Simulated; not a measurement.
Reactions of `C[SiH2]B(O)O`.

Calculated with an electronic-structure code (gas phase, PBE0-D4/def2-TZVP geometries, no zero-point term in ΔE). CCSD(T)/CBS adds triple-zeta CCSD(T) − MP2 to the extrapolated MP2 energy (def2 sets, frozen cores). This one scheme is used for every species. DFT in def2-TZVPP. B3LYP here is the variant with VWN-RPA as its local correlation; programs differ in this. Scalar relativity is left out up to krypton. Each species was taken in one conformer, which may not be the lowest.

```json
{"reaction": "`C[SiH2]B(O)O` + `N[SiH2]F` → `CN[SiH2]F` + `OB(O)[SiH3]`", "CCSD(T)/CBS(def2) (kJ/mol)": "83"}
{"reaction": "`C[SiH2]B(O)O` + `[CH3][Al]([CH3])[OH]` → `[CH3][Al]([CH3])[O]B(O)O` + `C[SiH3]`", "CCSD(T)/CBS(def2) (kJ/mol)": "?"}
{"reaction": "`C[SiH2]B(O)O` + CH₃OH → `C[SiH2]O` + `CB(O)O`", "CCSD(T)/CBS(def2) (kJ/mol)": "?"}
{"reaction": "`C[SiH2]B(O)O` + `CCO` → `CCOC` + `OB(O)[SiH3]`", "CCSD(T)/CBS(def2) (kJ/mol)": "82"}
{"reaction": "`C[SiH2]B(O)O` + `CCSS` → `C[SiH2]CSS` + `CB(O)O`", "CCSD(T)/CBS(def2) (kJ/mol)": "-61"}
{"reaction": "`C[SiH2]B(O)O` + `NBN` → `NB(O)O` + `C[SiH2]BN`", "CCSD(T)/CBS(def2) (kJ/mol)": "-10"}
{"reaction": "`C[SiH2]B(O)O` + `C[O][Zn][F]` → `OB(O)[O][Zn][F]` + `C[SiH2]C`", "CCSD(T)/CBS(def2) (kJ/mol)": "?"}
{"reaction": "`C[SiH2]B(O)O` + `CBN` → `CB[SiH2]C` + `NB(O)O`", "CCSD(T)/CBS(def2) (kJ/mol)": "45"}
{"reaction": "`C[SiH2]B(O)O` + `F[SiH2]OP` → `C[SiH2]OP` + `OB(O)[SiH2]F`", "CCSD(T)/CBS(def2) (kJ/mol)": "16"}
{"reaction": "`C[SiH2]B(O)O` + `F[SiH2][SiH2]Cl` → `OB(O)[SiH2]F` + `C[SiH2][SiH2]Cl`", "CCSD(T)/CBS(def2) (kJ/mol)": "-13"}
```

Problem. Fill in the missing values. (An estimate is asked.)

Solution. The program gave: `C[SiH2]B(O)O` + `[CH3][Al]([CH3])[OH]` → `[CH3][Al]([CH3])[O]B(O)O` + `C[SiH3]`: -162.6 kJ/mol; `C[SiH2]B(O)O` + CH₃OH → `C[SiH2]O` + `CB(O)O`: -218.5 kJ/mol; `C[SiH2]B(O)O` + `C[O][Zn][F]` → `OB(O)[O][Zn][F]` + `C[SiH2]C`: -264.7 kJ/mol.

Largest T1 diagnostic: 0.017, for `C[O][Zn][F]`.

Wall times of runs on species here (6 to 15 atoms): PBE0-D4/def2-TZVPP single point (27 runs), 0.7 to 9.6 s each on 2 to 4 threads, plus one NVIDIA H100 GPU for one of the runs; PBE0-D4/def2-TZVP vibrational analysis (20 runs), 18 s to 7.8 min each on 2 to 4 threads. They ran on various AMD EPYC, Arm Neoverse and Intel Xeon processors (where recorded). Some hosts and some GPUs were shared with other jobs. The program was a development build.
